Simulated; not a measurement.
Born–Oppenheimer molecular dynamics of C2H6STe (10 atoms, charge 0, multiplicity 1). It goes on from the last frame of an earlier run, with new velocities.

These are results of RHF/def2-SVP, not measurements.

```yaml
ensemble: NVT, Langevin thermostat
time_step: 0.5 fs
steps_asked: 266
set_temperature: 700 K
friction: 0.05 /fs
seed: 788647
```

Frames 10 fs apart, positions in Å.

Velocities at 5 fs (Å/ps):

```
C -7.12 -2.12 0.96
C -0.84 -3.82 7.78
S 1.72 -2.47 -3.60
Te -0.13 -0.13 1.06
H 22.24 2.05 10.70
H -23.58 17.00 -1.79
H 30.81 -8.97 -9.17
H 10.91 -23.95 26.73
H -15.33 12.79 -16.31
H -13.91 12.47 33.43
```

```xyz
10
Properties=species:S:1:pos:R:3 time_fs=5 energy_less_start_eV=0.182 T=345
C -0.452 1.129 0.030
C -0.084 -0.328 -0.020
S 1.549 -0.559 -0.888
Te 0.054 -1.127 1.985
H 0.376 1.629 0.535
H -0.563 1.498 -0.981
H -1.320 1.220 0.670
H -0.854 -0.969 -0.499
H 1.085 -0.186 -2.047
H 0.808 -2.609 1.883
10
Properties=species:S:1:pos:R:3 time_fs=15 energy_less_start_eV=0.209 T=597
C -0.488 1.093 0.098
C -0.069 -0.443 0.000
S 1.528 -0.594 -0.901
Te 0.039 -1.137 2.015
H 0.350 1.692 0.469
H -0.778 1.552 -0.829
H -1.373 1.298 0.727
H -0.813 -1.073 -0.560
H 1.052 -0.035 -1.964
H 0.849 -2.562 1.881
10
Properties=species:S:1:pos:R:3 time_fs=25 energy_less_start_eV=0.527 T=416
C -0.456 1.111 0.199
C -0.039 -0.473 0.034
S 1.492 -0.616 -0.881
Te 0.032 -1.143 2.037
H 0.371 1.668 0.590
H -0.751 1.405 -0.815
H -1.355 1.091 0.975
H -0.844 -1.054 -0.512
H 1.048 0.156 -1.845
H 0.849 -2.530 1.612
10
Properties=species:S:1:pos:R:3 time_fs=35 energy_less_start_eV=0.674 T=519
C -0.356 1.087 0.251
C -0.045 -0.415 0.051
S 1.488 -0.613 -0.898
Te 0.039 -1.144 2.028
H 0.418 1.716 0.697
H -0.617 1.585 -0.704
H -1.436 1.188 0.900
H -0.911 -0.956 -0.438
H 1.301 0.475 -1.779
H 0.430 -2.785 1.691
10
Properties=species:S:1:pos:R:3 time_fs=45 energy_less_start_eV=0.447 T=583
C -0.318 1.096 0.243
C -0.081 -0.332 0.003
S 1.463 -0.561 -0.937
Te 0.060 -1.140 2.015
H 0.456 1.535 0.889
H -0.319 1.572 -0.750
H -1.345 1.376 0.741
H -0.932 -0.719 -0.599
H 1.520 0.712 -1.467
H 0.031 -2.699 1.763
10
Properties=species:S:1:pos:R:3 time_fs=55 energy_less_start_eV=0.690 T=504
C -0.290 1.101 0.203
C -0.115 -0.364 -0.023
S 1.453 -0.556 -0.989
Te 0.089 -1.137 2.016
H 0.491 1.380 0.999
H 0.024 1.624 -0.656
H -1.390 1.339 0.438
H -0.941 -0.922 -0.372
H 1.695 0.670 -1.428
H -0.294 -2.682 1.490
10
Properties=species:S:1:pos:R:3 time_fs=65 energy_less_start_eV=0.661 T=679
C -0.307 1.166 0.119
C -0.041 -0.415 0.039
S 1.466 -0.568 -0.995
Te 0.129 -1.137 2.016
H 0.372 1.508 0.944
H -0.136 1.816 -0.670
H -1.291 1.434 0.627
H -0.846 -1.013 -0.409
H 1.452 0.625 -1.592
H -0.343 -2.736 1.778
10
Properties=species:S:1:pos:R:3 time_fs=75 energy_less_start_eV=0.450 T=789
C -0.325 1.226 0.128
C 0.019 -0.327 0.029
S 1.448 -0.583 -0.991
Te 0.135 -1.151 2.019
H 0.393 1.851 0.616
H -0.430 1.607 -0.872
H -1.338 1.334 0.561
H -0.799 -0.794 -0.491
H 1.047 0.524 -1.657
H -0.233 -2.697 1.873
10
Properties=species:S:1:pos:R:3 time_fs=85 energy_less_start_eV=0.363 T=645
C -0.407 1.186 0.097
C 0.011 -0.202 0.031
S 1.424 -0.616 -0.981
Te 0.151 -1.145 1.995
H 0.413 1.844 0.379
H -0.734 1.527 -0.830
H -1.264 1.372 0.785
H -0.897 -0.737 -0.342
H 1.218 0.322 -1.968
H -0.181 -2.769 1.720
10
Properties=species:S:1:pos:R:3 time_fs=95 energy_less_start_eV=0.580 T=577
C -0.554 1.245 0.170
C -0.062 -0.264 0.073
S 1.440 -0.651 -0.949
Te 0.184 -1.137 1.985
H 0.367 1.817 0.265
H -0.911 1.609 -0.704
H -1.325 1.342 1.011
H -0.784 -0.966 -0.346
H 1.314 0.103 -2.052
H -0.352 -2.585 1.351
10
Properties=species:S:1:pos:R:3 time_fs=105 energy_less_start_eV=0.915 T=519
C -0.597 1.227 0.227
C -0.163 -0.291 0.054
S 1.454 -0.719 -0.887
Te 0.207 -1.144 1.988
H 0.152 1.879 0.528
H -1.128 1.581 -0.557
H -1.311 1.445 1.138
H -1.061 -0.803 -0.309
H 0.928 -0.169 -1.965
H -0.349 -2.530 1.437
10
Properties=species:S:1:pos:R:3 time_fs=115 energy_less_start_eV=0.914 T=412
C -0.665 1.188 0.322
C -0.213 -0.211 0.148
S 1.438 -0.710 -0.882
Te 0.210 -1.135 1.998
H 0.144 1.863 0.441
H -1.132 1.465 -0.559
H -1.475 1.083 1.186
H -0.929 -0.885 -0.361
H 0.889 -0.477 -2.096
H -0.382 -2.663 1.628
```

Of the whole run (133 fs, mean temperature of the second half 685 K): A run of 0.13 ps of so small a system gives no equilibrium averages.

Time of the run: 12 min on 2 threads of Arm Neoverse N1, with other jobs on the host, peak memory 0.23 GiB.
